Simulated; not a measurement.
Reaction (formal exchange of groups at the Sb–C bond): `[NH2][SbH][CH2]O` + CH₄ → `[CH3][SbH][NH2]` + CH₃OH

Computed with an electronic-structure code on PBE0-D4/def2-TZVP structures; ΔE is electronic, products minus reactants. CCSD(T)/CBS adds triple-zeta CCSD(T) − MP2 to the extrapolated MP2 energy (def2 sets, frozen cores). This one scheme is used for every species. DFT in def2-TZVPP. B3LYP here is the variant with VWN-RPA as its local correlation; programs differ in this. def2 core potentials past Kr. For Sb outer-core shells are correlated without core-valence functions, which leaves a few kJ/mol of doubt a bond. One conformer a species, not always the lowest.

| level | ΔE (kJ/mol) | difference from CCSD(T)/CBS |
| --- | --- | --- |
| r2SCAN-D4 | -3.0 | 2.0 |
| PBE0-D4 | -4.4 | 0.6 |
| B3LYP-D4 | -2.2 | 2.8 |
| ωB97M-V | -4.1 | 0.9 |
| B2PLYP | -4.9 | 0.1 |
| PBE | -2.8 | 2.2 |
| r2SCAN | -3.4 | 1.6 |
| PBE0 | -5.8 | -0.8 |
| B3LYP | -4.7 | 0.3 |
| CCSD/def2-TZVPP | -7.0 | -2.0 |
| CCSD(T)/def2-TZVPP | -5.6 | -0.6 |
| HF/def2-QZVPP | -13.0 | -8.0 |
| SCS-MP2/def2-QZVPP | -6.4 | -1.4 |
| HF/CBS(def2) | -13.1 | -8.1 |
| MP2/CBS(def2) | -4.8 | 0.2 |
| CCSD/CBS(def2) | -6.4 | -1.4 |
| CCSD(T)/CBS | -5.0 | 0 |

Largest T1 diagnostic among the species: 0.013.

In def2-TZVPP, CCSD(T) changes the Hartree–Fock value by +7.2 kJ/mol (the triples alone add +1.4 kJ/mol) and MP2 changes it by +7.4 kJ/mol. From PBE to PBE0 (25 % exact exchange), in def2-TZVPP and without D4, ΔE moves by −3.1 kJ/mol.

CCSD(T)/CBS has its own doubt, a few kJ/mol and more with outer-core shells, so smaller differences from it don't rank the levels.

Wall-clock times of runs on species here (5 to 10 atoms): PBE0-D4/def2-TZVPP single point (4 runs), 0.25 to 3.2 s each on 2 to 4 threads; B97M-V/def2-TZVPP single point (3 runs), 1 to 12 s each on 2 threads; MP2/def2-QZVPP single point (2 runs), 17 to 22 s each on 2 to 4 threads; CCSD(T)/def2-TZVPP single point (4 runs), 0.55 s to 2.6 min each on 2 to 4 threads. The processor was Arm Neoverse V1 (where recorded). Some hosts were shared, so the times are rough. The program was a development build.
